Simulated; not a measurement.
The numbers below are computed, except where a source is named.
Ionisation of the protactinium ion Pa2+, [Rn] 5f2 6d1, to [Rn] 5f2 as the strength of local exchange is varied. Level of theory: scalar-relativistic Kohn-Sham, Slater X-alpha exchange (alpha = 2/3 is LDA exchange), no correlation, spin-polarised, spherical densities, point nucleus; open shells are filled with parallel spins first (spin-orbit coupling, left out, can overturn this in heavy ions) (a radial shooting solver on a logarithmic mesh with Libxc functionals).

alpha,E(Pa2+) (hartree),exchange (hartree),IE (eV),-e of the level emptied (eV),<r> of it (bohr)
0.563,-27113.3009,-369.9659,16.382,12.757 (6d),2.930
0.564,-27113.9632,-370.6322,16.392,12.767 (6d),2.929
0.614,-27147.0977,-403.9881,16.885,13.227 (6d),2.881
0.667,-27182.2651,-439.4334,17.420,13.730 (6d),2.832
0.695,-27200.8626,-458.1957,17.709,14.001 (6d),2.807
0.795,-27267.3871,-525.4100,18.769,15.006 (6d),2.720
0.931,-27358.1224,-617.3370,20.283,16.453 (6d),2.613

NIST Atomic Spectra Database: 18.6 +/- 0.4 eV (semi-empirical). The Delta-SCF value meets it near alpha = 0.78. Open shells are spherical and high-spin; term and fine-structure splittings are not resolved. Spin-orbit splitting is averaged out at the scalar-relativistic level.

Run times: 14 timed runs behind this needed 0.44 to 0.49 s of wall time each (median 0.46 s), on one thread (processor not recorded).
